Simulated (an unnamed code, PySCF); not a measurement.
Al(vinyl)(OH)2 (C2H5AlO2), SMILES [OH][Al]([CH]=C)[OH]. Atoms are numbered in the order given.

```xyz
10

Al     0.1151     0.3779     0.0911
C     -0.9325    -0.7379    -1.0841
C     -0.9743    -2.0737    -0.9391
H     -1.5227    -0.3052    -1.9040
H     -1.5653    -2.7223    -1.5993
H     -0.4154    -2.5871    -0.1475
O      0.9850    -0.4158     1.3225
H      1.5572    -0.0506     2.0004
O      0.1194     2.0632    -0.1537
H      0.5810     2.7476     0.3355
```
Charge 0, spin multiplicity 1.

Coordinates come from a B3LYP-D3(BJ)/def2-SVP optimisation. The structure was generated by enumeration; whether it is a known compound was not checked. The values are those of a single conformer.

Two levels are set side by side: PBE-D3(BJ)/def2-SVP (unnamed code) and B3LYP-D3(BJ)/def2-SVP (unnamed code). Each level has its own optimised geometry; the coordinates shown are those of the second. Frequencies come from the Hessian of PySCF at each geometry. Differences are taken from unrounded values.

```
quantity                            B3LYP-D3(BJ)  PBE-D3(BJ)  PBE-D3(BJ) minus B3LYP-D3(BJ)
----------------------------------  ------------  ----------  -----------------------------
mean bond length (Å)                       1.322       1.331                          0.010
bond Al1–C2 (Å)                            1.930       1.938                          0.008
bond Al1–O7 (Å)                            1.704       1.719                          0.015
bond Al1–O9 (Å)                            1.703       1.718                          0.015
bond C2–C3 (Å)                             1.344       1.352                          0.008
bond C2–H4 (Å)                             1.099       1.107                          0.008
bond C3–H5 (Å)                             1.098       1.106                          0.008
bond C3–H6 (Å)                             1.097       1.105                          0.008
bond O7–H8 (Å)                             0.959       0.968                          0.009
bond O9–H10 (Å)                            0.960       0.968                          0.009
highest harmonic wavenumber (cm⁻¹)          3948        3837                           -111
mean harmonic wavenumber (cm⁻¹)             1257        1224                            -33
zero-point energy (kcal/mol)               43.13       42.00                          -1.13
```

Exact exchange shortens and stiffens bonds; PBE has none. Differences between two approximate levels are no errors against the true value.
